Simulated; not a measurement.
No, 102 electrons, occupied as [Rn] 5f14 7s2.

All-electron calculation, scalar-relativistic Kohn-Sham, LDA (Slater exchange, VWN5 correlation), spin-unpolarised, spherical densities, finite nucleus; Fermi nuclear charge, rms radius 5.9 fm (estimated from 0.836 A^(1/3) + 0.57 fm). Program: a radial shooting solver on a logarithmic mesh with Libxc functionals.

Energy parts (eV):
total: -993876.98
kinetic: 1227705.69
electron-nucleus: -2571374.23
Hartree: 364878.29
exchange-correlation: -15086.72

Orbitals (lengths in bohr, moments of r in powers of bohr; r(90%) holds 90 % of the orbital's charge):
1s: occ. 2; eigenvalue (eV) -149830.6; <r> 0.01162; r(90%) 0.0218
2s: occ. 2; eigenvalue (eV) -29192.74; <r> 0.04873; r(90%) 0.0766
2p: occ. 6; eigenvalue (eV) -23251.46; <r> 0.04692; r(90%) 0.0770
3s: occ. 2; eigenvalue (eV) -7601.684; <r> 0.1262; r(90%) 0.186
3p: occ. 6; eigenvalue (eV) -5990.048; <r> 0.1329; r(90%) 0.199
3d: occ. 10; eigenvalue (eV) -4807.792; <r> 0.1216; r(90%) 0.188
4s: occ. 2; eigenvalue (eV) -2043.797; <r> 0.2704; r(90%) 0.386
4p: occ. 6; eigenvalue (eV) -1519.664; <r> 0.2961; r(90%) 0.427
4d: occ. 10; eigenvalue (eV) -1069.424; <r> 0.3058; r(90%) 0.451
4f: occ. 14; eigenvalue (eV) -619.6087; <r> 0.2946; r(90%) 0.451
5s: occ. 2; eigenvalue (eV) -472.2180; <r> 0.5452; r(90%) 0.768
5p: occ. 6; eigenvalue (eV) -302.4118; <r> 0.6209; r(90%) 0.882
5d: occ. 10; eigenvalue (eV) -146.5925; <r> 0.7159; r(90%) 1.04
6s: occ. 2; eigenvalue (eV) -63.9699; <r> 1.206; r(90%) 1.72
6p: occ. 6; eigenvalue (eV) -25.9036; <r> 1.566; r(90%) 2.29
5f: occ. 14; eigenvalue (eV) -5.9980; <r> 1.060; r(90%) 1.72
7s: occ. 2; eigenvalue (eV) -4.3301; <r> 3.717; r(90%) 5.55
7p: occ. 0; eigenvalue (eV) -0.8475; <r> 6.172; r(90%) 9.44
6d: occ. 0; eigenvalue (eV) -0.4261; <r> 4.305; r(90%) 7.54

The highest occupied level is 7s at -4.330 eV. Summed over all electrons, <r^2> = 83.97 bohr^2, which gives a Langevin (diamagnetic) susceptibility term of -66.5 x 10^-6 cm^3/mol. The density falls to 0.001 e/bohr^3 at r = 4.93 bohr. The electron density at the nucleus is 1.629e+07 e/bohr^3 (large components only).

Run time: the calculation behind this took 9.7 s of wall time on one thread (processor not recorded).
